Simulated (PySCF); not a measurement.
Zr(C5H4Et)Cl3, C7H9Cl3Zr (singlet state).
SMILES: `CC[c-]12->[Zr+]345([Cl])([Cl])([Cl])<-[cH]([cH]->3[cH]->41)[cH]->52`

Jobs on this species (20 atoms, 142 electrons) with PySCF (density fitting). Hardware of each: one thread of an Arm Neoverse V2, no GPU, on a shared host. Times come from a shared host and carry two figures at best. Peak memory is the resident size of the whole Python process, interpreter and libraries included.

| level and settings | work | basis functions | SCF cycles | wall time | peak memory |
| --- | --- | --- | --- | --- | --- |
| B3LYP/def2-SVPD | 10 singlets by full TDDFT, 4 Tamm–Dancoff triplets, polarisability, density and orbital grids written | 327 | ? | ? | ? |
| PBE0-D3(BJ)/def2-SVP, grid level 1 | geometry optimisation from a GFN2-xTB start shaken at random | 228 | ? | ? | ? |
| KT2/pcSseg-1 (def2-TZVP on Zr) | shieldings, ring-centre shieldings | 276 | 23 | 1.9 min | 1.4 GiB |
| PBE0/pcSseg-1 (def2-TZVP on Zr) | shieldings, ring-centre shieldings, charges and field gradients, density and orbital grids written | 276 | 14 | 90 s | 1.6 GiB |

Fill in the missing figures.

- B3LYP/def2-SVPD; 10 singlets by full TDDFT, 4 Tamm–Dancoff triplets, polarisability, density and orbital grids written: 2.3 min, 1.6 GiB, 14 SCF cycles
- PBE0-D3(BJ)/def2-SVP, grid level 1; geometry optimisation from a GFN2-xTB start shaken at random: 6.2 min, 1.4 GiB, 75 SCF cycles

What do all jobs in the table cost together?

About 12 min; the longest takes about 52 % of that, and about 4.1 times as long as the shortest.
